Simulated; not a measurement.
Two members of one family (AlCl3 adduct), computed with an electronic-structure code in the gas phase. Binding counts from free atoms in the multiplicity of their measured ground term, without zero-point energy. A dash marks a value that wasn't run or was left out as unsound. The structures are stationary points that may keep the symmetry of their start. Remarks come from the PBE and PBE0 runs and from stability tests at other levels; not every state was tested. HOMO above LUMO (over both spins in singlets and doublets, within one spin in higher multiplets; at PBE or PBE0), or a gap under 0.15 eV within one spin, warns that the state may not be the lowest or that an electron is smeared out.

First: Al(PH3)Cl3 (singlet, charge 0, PBE-D4/def2-SVP geometry).

```xyz
8

Al   -0.266   -0.954    0.948
P     0.219    0.778   -0.770
H    -0.207    2.115   -0.511
H    -0.335    0.594   -2.072
H     1.582    1.018   -1.117
Cl   -2.380   -0.751    1.022
Cl    0.859   -0.152    2.563
Cl    0.528   -2.646   -0.064
```

```tsv
level	HOMO (eV)	LUMO (eV)	gap (eV)	vertical IE (eV)	vertical triplet (eV)	binding per atom (eV)
PBE-D4/def2-SVP	-6.99	-1.42	5.57	–	–	3.10
PBE-D4/def2-TZVP	-7.26	-1.73	5.53	9.99	5.81	3.09
r2SCAN-D4/def2-TZVP	-7.63	-1.50	6.13	–	5.99	3.12
B3LYP-D4/def2-TZVP	-8.37	-1.04	7.33	10.47	–	3.06
PBE0-D4/def2-TZVP	-8.66	-0.85	7.81	10.57	6.20	3.08
```

Remarks: gap within one spin near zero at PBE or PBE0 (+1 doublet).

Second: Al(SMe2)Cl3 (singlet, charge 0, PBE-D4/def2-SVP geometry).

```xyz
13

Al    1.7011    0.9034   -0.4109
S     0.2615   -0.8574    0.4036
C    -0.8095   -1.1068   -1.0504
C    -0.8254    0.1011    1.5089
H    -1.1769   -0.1282   -1.4156
H    -1.6425   -1.7822   -0.7790
H    -0.1713   -1.5777   -1.8213
H    -1.1956    1.0007    0.9807
H    -1.6565   -0.5427    1.8534
H    -0.1961    0.4039    2.3662
Cl    2.7692   -0.1547   -1.9162
Cl    2.6928    1.4277    1.3967
Cl    0.2493    2.3131   -1.1162
```

Task: What does the change do? Estimate second minus first.

Result: 
```csv
level,Δ HOMO (eV),Δ LUMO (eV),Δ gap (eV),Δ vertical IE (eV),Δ vertical triplet (eV),Δ binding per atom (eV)
PBE-D4/def2-SVP,0.04,0.35,0.31,–,–,0.66
PBE-D4/def2-TZVP,0.10,0.30,0.20,-0.32,-0.11,0.64
r2SCAN-D4/def2-TZVP,0.10,0.31,0.21,–,-0.12,0.60
B3LYP-D4/def2-TZVP,0.10,0.35,0.25,-0.28,–,0.60
PBE0-D4/def2-TZVP,0.10,0.40,0.30,-0.29,-0.17,0.63
```

Remarks: gap within one spin near zero at PBE or PBE0 (+1 doublet).

Cost: 23 timed runs behind this (inputs of 8 to 13 atoms) took 1.9 to 36 s of wall time each (median 8.5 s), on 2 threads of AMD EPYC 7R13, plus one NVIDIA H100 GPU for 9 of the runs. Of these: PBE-D4/def2-SVP single point (2 runs), 1.9 to 2.9 s each on 2 threads; B3LYP-D4/def2-TZVP single point (4 runs), 6 to 28 s each on 2 threads, plus one NVIDIA H100 GPU for 2 of the runs; PBE-D4/def2-TZVP single point (6 runs), 3.1 to 15 s each on 2 threads, plus one NVIDIA H100 GPU for 3 of the runs; PBE0-D4/def2-TZVP single point (5 runs), 3.8 to 36 s each on 2 threads, plus one NVIDIA H100 GPU for 2 of the runs. This isn't a like-for-like benchmark. The hosts and some GPUs were shared with other jobs. The program was a development build.
